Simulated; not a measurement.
Values are calculated unless marked as measured or tabulated.
Species: Fr+. Configuration: [Rn].

Code: a radial shooting solver on a logarithmic mesh with Libxc functionals. Model: Dirac Kohn-Sham, LDA (Slater exchange, Perdew-Wang correlation), spin-unpolarised, spherical densities, point nucleus.

Energy parts (hartree):
| part | energy |
|---|---|
| total | -24315.9956 |
| kinetic | 29006.2179 |
| electron-nucleus | -62105.9293 |
| Hartree | 9203.9029 |
| exchange-correlation | -420.1871 |

Orbitals (lengths in bohr, moments of r in powers of bohr; r(max) is where P^2 peaks):
orbital  occ.  eigenvalue (hartree)    r(max)  small-component weight
1s1/2       2             -3716.829  0.008947                1.12e-01
2s1/2       2             -679.4596   0.05277                2.61e-02
2p1/2       2             -654.0250   0.03816                2.62e-02
2p3/2       4             -547.1873   0.04647                2.26e-02
3s1/2       2             -167.6976    0.1486                8.87e-03
3p1/2       2             -156.1607    0.1380                8.82e-03
3p3/2       4             -131.9216    0.1547                7.77e-03
3d3/2       4             -113.2622    0.1194                7.67e-03
3d5/2       6             -108.2095    0.1239                7.40e-03
4s1/2       2             -40.67801    0.3322                3.14e-03
4p1/2       2             -35.58030    0.3288                3.05e-03
4p3/2       4             -29.43870    0.3619                2.63e-03
4d3/2       4             -21.20848    0.3509                2.43e-03
4d5/2       6             -20.06615    0.3608                2.33e-03
4f5/2       6              -9.29456    0.3117                1.98e-03
4f7/2       8              -9.01440    0.3161                1.94e-03
5s1/2       2              -8.31456    0.7043                9.39e-04
5p1/2       2              -6.43873    0.7304                8.48e-04
5p3/2       4              -5.11295    0.8043                7.13e-04
5d3/2       4              -2.41299    0.8937                5.25e-04
5d5/2       6              -2.22952    0.9201                4.95e-04
6s1/2       2              -1.24310     1.578                1.94e-04
6p1/2       2              -0.77333     1.771                1.43e-04
6p3/2       4              -0.60097     2.002                1.09e-04

The highest occupied level is 6p3/2 at -16.353 eV. For comparison, the ionisation energy in NIST's Atomic Spectra Database is 22 eV (semi-empirical). In exact Kohn-Sham theory the highest level is minus the ionisation energy, but local and semilocal functionals leave it too shallow, through self-interaction and a potential that decays too fast; potentials with the right tail come closer.

Time and hardware: the run behind this took 0.24 s on one thread (processor not recorded).
